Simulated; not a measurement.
Reaction (formal exchange of groups at a B–Si bond): `[SiH3]B1C[SiH2]1` + `C=CCCF` → `C=CB1C[SiH2]1` + `FCC[SiH3]`

Gas-phase electronic energies from the program, PBE0-D4/def2-TZVP geometries. CCSD(T)/CBS is the MP2 limit (def2-TZVPP, def2-QZVPP) plus CCSD(T) − MP2 in def2-TZVPP, frozen cores. Functionals use def2-TZVPP. B3LYP here is the variant with VWN-RPA as its local correlation; programs differ in this. Each species was taken in one conformer, which may not be the lowest.

```
          level  ΔE (kcal/mol)
        PBE0-D4           -9.5
       B3LYP-D4          -10.7
         B2PLYP          -10.6
            PBE           -8.7
          B3LYP          -10.4
CCSD/def2-TZVPP           -9.8
 MP2/def2-QZVPP          -10.9
 CCSD/CBS(def2)          -10.0
```

Task: What does CCSD(T)/CBS give? (An estimate is asked.)

Result: Computed: -9.7 kcal/mol. The listed levels differ from it by 0.2, -1.0, -0.9, 1.0, -0.7, -0.1, -1.2, -0.3 kcal/mol.

Largest T1 diagnostic among the species: 0.014.

In def2-TZVPP, CCSD(T) changes the Hartree–Fock value by +2.6 kcal/mol (the triples alone add +0.3 kcal/mol) and MP2 changes it by +1.4 kcal/mol.

CCSD(T)/CBS has its own doubt, a few kJ/mol and more with outer-core shells, so smaller differences from it don't rank the levels.

Wall times of runs on species here (11 to 12 atoms): PBE0-D4/def2-TZVPP single point (4 runs), 1.9 to 4.1 s each; MP2/def2-QZVPP single point (4 runs), 19 to 35 s each; PBE0-D4/def2-TZVP relaxation (4 runs), 21 to 40 s each; CCSD(T)/def2-TZVPP single point (4 runs), 2 to 9.1 min each. They ran on 2 to 4 threads of Arm Neoverse V1 or Arm Neoverse V2. The hosts were shared with other jobs. The program was a development build.
